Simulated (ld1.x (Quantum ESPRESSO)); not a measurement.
# antimony TM: all-electron and pseudo phase curves

```json
{
 "Element": "antimony",
 "Generator": "ld1.x (Quantum ESPRESSO) 7.5",
 "Type": "norm-conserving Troullier–Martins (Kleinman–Bylander form)",
 "Functional": "PBE",
 "Relativity": "scalar-relativistic",
 "Frozen core": "[Ar] 3d10",
 "Valence charge": "23",
 "Reference configuration": "4s2 4p6 4d10 5s2 5p3",
 "Partial waves": "4s (bound): rc 1.25 bohr; 4d (bound): rc 1.05 bohr; 4p (bound): rc 1.35 bohr",
 "Local potential": "the p channel",
 "Core correction": "none"
}
```

Occupied shells without a wave of their own: 5p, 5s. They enter only through the test configuration that unscreens the potential.

The phase is arctan(r·u′/u) with u = r·R(r), unwrapped; energies in Ry, scanned from -13 to 5 Ry. A pole is an energy at which the radial function vanishes at the test radius. The pseudo phase is shifted by a multiple of π to meet the all-electron one at the reference energy, and phase errors are pseudo minus all-electron; the curves can meet again beyond the range given. Levels narrower than the energy grid can be missing from the lists of poles.

For each channel, where are the poles, and over which energies does the pseudopotential scatter like the atom?

| channel | radius (bohr) | reference energy (Ry) | poles, all-electron | poles, pseudo | unbroken range about the reference energy with phases within 0.05 rad | phase error 1 Ry above the reference energy (rad) |
| --- | --- | --- | --- | --- | --- | --- |
| s | 1.49 | -10.94 | -10.42 | -10.42 | below -2.9 | -0.002 |
| p | 1.49 | -7.48 | -6.64 | -6.65 | below -0.1 | -0.002 |
| d | 1.49 | -2.46 | -0.79 | -0.81 | below 4.5 | -0.002 |

The potential misses its own reference levels by up to 2.0 eV, so it is not fit for use.

Phases in the s channel:

```csv
E (Ry),all-electron,pseudo
-13.00,1.250,1.247
-12.04,1.064,1.058
-11.08,-1.163,-1.164
-10.12,-1.625,-1.626
-9.16,-1.709,-1.712
-8.20,-1.752,-1.756
-7.24,-1.785,-1.791
-6.28,-1.815,-1.825
-5.32,-1.848,-1.863
-4.36,-1.887,-1.910
-3.40,-1.936,-1.973
-2.44,-2.002,-2.068
-1.48,-2.099,-2.227
-0.52,-2.254,-2.534
0.44,-2.527,-3.138
1.40,-3.010,-3.829
2.36,-3.611,-4.217
3.32,-4.033,-4.412
4.28,-4.266,-4.523
```

The run behind this needed 1.7 s of wall time on one thread (processor not recorded).
